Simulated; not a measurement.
Consider the ligand exchange at the Al–C bond: `F[C@H]1C[C@@H]1[AlH2]` + `FCS` → `FC[S][AlH2]` + `FC1CC1`.

Gas-phase electronic energies from the program, PBE0-D4/def2-TZVP geometries. CBS: MP2 limit from def2 TZ/QZ plus the TZ coupled-cluster correction, frozen cores. Functionals use def2-TZVPP. B3LYP here is the variant with VWN-RPA as its local correlation; programs differ in this. Each species was taken in one conformer, which may not be the lowest. Close contacts that the SMILES don't draw, and that count in the energies: Al···F 2.00 Å in `FC[S][AlH2]`.

**Question.** Is it downhill or uphill in electronic energy at CCSD(T)/CBS, and by how much? (An estimate is asked.)

**Answer.** Computed: Downhill: ΔE = -118.4 kJ/mol.

**Question.** What do these levels give: r2SCAN-D4, B3LYP-D4, r2SCANh-D4, ωB97X-V, ωB97M-V, B2PLYP, PBE, CAM-B3LYP, LC-ωPBE, RPA@PBE/def2-TZVPP, SCS-MP2/def2-TZVPP, CCSD/def2-TZVPP? (Best estimate.)

**Answer.** The program gave: r2SCAN-D4 -119.3, B3LYP-D4 -111.3, r2SCANh-D4 -119.7, ωB97X-V -117.5, ωB97M-V -118.6, B2PLYP -115.1, PBE -108.8, CAM-B3LYP -114.1, LC-ωPBE -118.2, RPA@PBE/def2-TZVPP -114.6, SCS-MP2/def2-TZVPP -117.1, CCSD/def2-TZVPP -116.1 kJ/mol.

Largest T1 diagnostic among the species: 0.012.

At CCSD(T), def2-SVP lies −4.3 kJ/mol from the extrapolated value and def2-TZVPP +1.3 kJ/mol. Leaving LDA and LC-ωPBE aside and taking each functional with its dispersion term where it has one, the values, not all of them listed here, spread over 13.0 kJ/mol, from r2SCAN0-D4 to BLYP-D4. LDA lies −4.1 kJ/mol from PBE without D4. From PBE to PBE0 (25 % exact exchange), in def2-TZVPP and without D4, ΔE moves by −4.2 kJ/mol.

Wall-clock times of runs on species here (6 to 11 atoms): BLYP-D4/def2-TZVPP single point (4 runs), 0.95 to 2.1 s each; r2SCAN0-D4/def2-TZVPP single point (4 runs), 2.1 to 4.4 s each; B97M-V/def2-TZVPP single point (4 runs), 3.5 to 10 s each; PBE0-D4/def2-TZVP vibrational analysis (4 runs), 38 s to 1.7 min each. They ran on 2 to 4 threads of AMD EPYC 9R45 or Arm Neoverse V1 (where recorded). Some hosts were shared with other jobs. The program was a development build.
